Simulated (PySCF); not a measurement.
C2HF2O2, doublet, at a GFN2-xTB geometry.

Input for PySCF:
```python
from pyscf import gto, scf, dft

mol = gto.M(
    atom='''
O     1.00908423    1.50155229    0.03543537
C     0.71160733    0.32632795    0.04060336
O     1.60255857   -0.67830943    0.12156161
C    -0.63484075   -0.16142983   -0.03898753
F    -1.68096637    0.62644498   -0.12569638
F    -0.96947956   -1.43320129   -0.03424534
H     2.50027146   -0.31452482    0.17380460
''',
    basis='def2-svp',
    spin=1,
    verbose=3,
)

mf = dft.UKS(mol)
mf.xc = 'wb97x'
mf.kernel()
```

Question: What is the computed Mulliken (on the basis functions themselves) charges in atom order (WB97X/def2-SVP in PySCF)?

Answer: O1 -0.21, C2 0.12, O3 -0.20, C4 0.33, F5 -0.12, F6 -0.12, H7 0.21

Question: What is the computed HOMO energy (WB97X/def2-SVP)?

Answer: -9.17 eV

Question: Give the dipole moment at the level WB97X/def2-SVP.

Answer: 1.62 D

Question: What nuclear repulsion energy does WB97X/def2-SVP give?

Answer: 237.1100 Eh

These values belong to the state on which the SCF converged, which isn't shown to be the lowest.
